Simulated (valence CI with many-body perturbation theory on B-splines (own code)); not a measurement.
# Og103+: what the settings do

Computed by relativistic CI+MBPT: five valence electrons over a frozen Dirac-Fock core [Ne], a basis of 6 s, 6 p, 5 d, 3 f, 1 g functions for each j, with the one-electron correlation potential Σ1 (screened to all orders), the two-electron term Σ2, the three-electron term Σ3, Breit, model QED; selected single and double excitations, second order for the rest, scaled by the run's own slope (own B-spline code, finite nucleus).

The last digits are not significant, and no measured levels were compared; by estimate large intervals hold to a few tenths of a per cent, small ones and those within an open d or f shell to about a per cent. Among the levels kept, up to 580 cm⁻¹ of a level comes from second order outside the variational space, and about a tenth of that is noise between levels of different J, which matters for small intervals. The start configuration was taken from a lighter ion of the sequence.

The reference run has the lowest level (3s^2 3p1/2^2 3p3/2) J=3/2 and an ionisation energy of 18191.3 eV. Its largest variational space holds 10000 state functions.

Levels are named by their leading jj configuration (3d3/2^4 stands for four electrons in 3d with j = 3/2), which in mixed levels can hold well under half, so a name can repeat and another be missing. Letters in brackets count levels of one name in rising energy.

Changed runs:
A. size limit of the variational space 10000 → 1500; three-electron term on → off
B. factor on the speed of light 1 → 100; QED terms on → off
C. screening of Σ1 on → off
D. cutoff of virtual states (hartree) 27848 → 648 (bad on purpose)

Excitation energies of the reference run in eV, and shifts in cm⁻¹:

| Level | Reference | A | C | D |
| --- | --- | --- | --- | --- |
| (3s^2 3p1/2^2 3d3/2) J=3/2 | 425.0 | +3969 | +9.4 | -2952 |
| (3s^2 3p1/2^2 3d5/2) J=5/2 | 1139.5 | +5415 | +39 | -5036 |
| (3s^2 3p1/2 3p3/2^2) J=3/2 | 4044.6 | +818 | +71 | -8040 |
| (3s^2 3p1/2 3p3/2^2) J=5/2 | 4060.4 | +1225 | +70 | -8229 |
| (3s^2 3p1/2 3p3/2^2) J=1/2 | 4091.1 | +1462 | +71 | -8069 |
| (3s 3p1/2^2 3p3/2^2) J=5/2 | 4382.8 | -874 | +36 | -5360 |
| (3s 3p1/2^2 3p3/2^2) J=3/2 | 4430.2 | +874 | +51 | -7056 |
| (3s 3p1/2^2 3p3/2^2) J=1/2 | 4439.3 | +204 | +42 | -5929 |
| (3s^2 3p1/2 3p3/2 3d3/2) J=5/2 [a] | 4456.2 | +3716 | +79 | -10594 |
| (3s^2 3p1/2 3p3/2 3d3/2) J=3/2 [a] | 4465.5 | +3460 | +75 | -10005 |
| (3s^2 3p1/2 3p3/2 3d3/2) J=1/2 [a] | 4466.3 | +3547 | +79 | -10338 |
| (3s^2 3p1/2 3p3/2 3d3/2) J=7/2 | 4474.8 | +4179 | +80 | -10770 |
| Ionisation energy (eV) | 18191.3 | +0.9 | +0.0052 | -1.0 |

Run B ends with another lowest level, (3s^2 3p1/2 3p3/2^2) J=3/2, and an ionisation energy of 17367.1 eV.

Run times: 5 timed runs behind this took 7.4 to 13 s of wall time each (median 12 s), on one thread of Arm Neoverse V2. The hosts were shared with other jobs, which can slow a run.
